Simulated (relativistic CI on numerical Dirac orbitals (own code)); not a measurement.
Radial parameters of Lv L

Calculated at this level of theory: Dirac-Coulomb-Breit CI, KLI orbitals optimised for each configuration, model QED, unscaled Slater integrals (own radial code, finite nucleus).

Slater integrals F^k, G^k are unscaled and averaged over j, outside the closed core [Kr] 4d10; ζ comes from projecting the Hamiltonian with its Breit term on Σ l·s of the shell.

- 4f14 5s2 5p5: ζ(5p) = 1.8132e+06 cm⁻¹; <r>(5p) = 0.4406, <r^2>(5p) = 0.2186 (bohr units).
- 4f14 5s2 5p4 5d: F^2(5p,5p) = 231880, ζ(5p) = 1.8152e+06, F^2(5p,5d) = 220850, G^1(5p,5d) = 267410, G^3(5p,5d) = 171730, ζ(5d) = 173050 cm⁻¹; <r>(5p) = 0.4404, <r^2>(5p) = 0.2184, <r>(5d) = 0.4744, <r^2>(5d) = 0.2538 (bohr units).
- 4f14 5s2 5p4 5f: F^2(5p,5p) = 231830, ζ(5p) = 1.8167e+06, F^2(5p,5f) = 215340, G^2(5p,5f) = 198350, G^4(5p,5f) = 140060, ζ(5f) = 34402 cm⁻¹; <r>(5p) = 0.4405, <r^2>(5p) = 0.2185, <r>(5f) = 0.4848, <r^2>(5f) = 0.267 (bohr units).

Averages of the first 10 configurations, taken without configuration mixing, which lowers the lowest level and can move excited configurations by several eV; other configurations of the list can lie among them:

```tsv
Configuration	Parity	States	Average energy above the lowest level (eV)
4f14 5s2 5p5	odd	6	113.0
4f14 5s2 5p4 5d	even	150	441.9
4f14 5s 5p6	even	2	471.3
4f14 5s2 5p4 5f	odd	210	702.6
4f14 5s 5p5 5d	odd	120	796.2
4f14 5s2 5p4 5g	even	270	933.3
4f14 5s 5p5 5f	even	168	1057.5
4f14 5s2 5p3 5d 5f	even	2800	1032.5
4f14 5s2 5p4 6s	even	30	812.6
4f14 5s 5p5 5g	odd	216	1288.1
```

Run time: the run behind this took 0.77 s (wall time) on one thread of Intel Xeon 6975P-C (Granite Rapids). The host was shared with other jobs.
